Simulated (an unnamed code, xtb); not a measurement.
One start, two levels: Mg2F4, start arrangement: trans-bent.

```xyz
6

Mg    -0.4357    -0.9236    -0.9722
Mg     0.4357     0.9236     0.9722
F     -2.0213    -1.9195    -0.3205
F      0.8365    -2.4380    -1.1088
F     -0.8365     2.4380     1.1088
F      2.0213     1.9195     0.3205
```
Charge 0, spin multiplicity 1.

With GFN2-xTB as run in xtb 6.7.1 the first stationary point (saddle of order 2, 138i, 94i cm⁻¹; C2h, probably held by the symmetry of the start) lies 36.2 kcal/mol below the start; after following the imaginary mode down by a further 22.3 kcal/mol, the atoms rearrange to a network that is three-dimensional, 6 bonds (2 F with 1 neighbour, 2 F with 2 neighbours, 2 Mg with 3 neighbours); point group C2h.

Problem. What does B3LYP (VWN5)-D3(BJ)/def2-TZVP, restricted (unnamed code) give from the same start?

Solution. A different structure: the first stationary point (no bound minimum reached, the pieces drift apart) lies 109.9 kcal/mol below the start; it ends as separated F2Mg + F2Mg (closest contact F3···F5 10.7 Å), SMILES [F][Mg][F].[F][Mg][F]; point group D2h.
Distances (Å): Mg1–F3 1.751, Mg1–F4 1.751, Mg2–F5 1.751, Mg2–F6 1.751; angles (°): F3–Mg1–F4 179.6, F5–Mg2–F6 179.6; closest contact between the pieces: F3···F5 10.72. B3LYP (VWN5)-D3(BJ): Another start of this set ends 59.7 kcal/mol lower at this level (planar, 6 bonds (2 F with 1 neighbour, 2 F with 2 neighbours, 2 Mg with 3 neighbours); D2h).
B3LYP (VWN5)-D3(BJ): Distances between the pieces and their soft modes are only loosely converged. Bonds are judged by distance (1.2 times the sum of covalent radii, 1.32 for bridging hydrogen, 1.5 where pieces are held stiffly; atoms across a flat four-ring of two O, N, S or halogen bridges, and doubly bridged s-block atoms, are not joined).
